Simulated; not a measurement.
Values are calculated unless marked as measured or tabulated.
The polonium ion Po8+, configuration [Kr] 4d10 4f14 5s2 5p(1/2: 1, 3/2: 4) 5d(3/2: 4, 5/2: 5) (not the ground configuration).

Level of theory: Dirac Kohn-Sham, relativistic LDA (MacDonald-Vosko exchange, VWN5 correlation), spin-unpolarised, spherical densities, finite nucleus; Fermi nuclear charge, rms radius 5.5628 fm (a radial shooting solver on a logarithmic mesh with Libxc functionals).

Energy parts (hartree):
total: -22159.8623
kinetic: 25889.1346
electron-nucleus: -55880.5091
Hartree: 8173.5156
exchange-correlation: -342.0034

Orbitals (lengths in bohr, moments of r in powers of bohr; r(90%) holds 90 % of the orbital's charge):
orbital,occ.,eigenvalue (hartree),<r^2>,<1/r>,r(90%),small-component weight
1s1/2,2,-3398.091,0.0003389,104.6,0.0287,1.02e-01
2s1/2,2,-617.0711,0.005062,25.99,0.102,2.38e-02
2p1/2,2,-594.0261,0.003545,25.95,0.0890,2.39e-02
2p3/2,4,-505.0499,0.004720,20.46,0.101,2.09e-02
3s1/2,2,-153.1312,0.03273,9.530,0.249,8.04e-03
3p1/2,2,-142.5685,0.02963,9.447,0.240,8.00e-03
3p3/2,4,-122.5532,0.03590,8.006,0.263,7.12e-03
3d3/2,4,-105.1044,0.02723,7.914,0.237,7.02e-03
3d5/2,6,-100.8502,0.02893,7.597,0.243,6.79e-03
4s1/2,2,-38.89398,0.1556,4.064,0.532,2.81e-03
4p1/2,2,-34.25348,0.1570,3.958,0.539,2.71e-03
4p3/2,4,-29.27030,0.1873,3.456,0.588,2.37e-03
4d3/2,4,-21.67371,0.1922,3.269,0.607,2.17e-03
4d5/2,6,-20.73729,0.2024,3.157,0.623,2.09e-03
4f5/2,6,-10.80575,0.2139,2.844,0.669,1.74e-03
4f7/2,8,-10.58475,0.2197,2.802,0.677,1.70e-03
5s1/2,2,-10.43805,0.7187,1.742,1.14,8.15e-04
5p1/2,1,-8.76550,0.8014,1.632,1.21,7.33e-04
5p3/2,4,-7.71783,0.9564,1.454,1.32,6.30e-04
5d3/2,4,-5.26658,1.286,1.233,1.55,4.71e-04
5d5/2,5,-5.11502,1.352,1.197,1.59,4.50e-04

The highest occupied level is 5d5/2 at -139.19 eV. The density falls to 0.001 e/bohr^3 at r = 2.52 bohr.

Run time: the run behind this needed 0.2 s of wall time on one thread (processor not recorded).
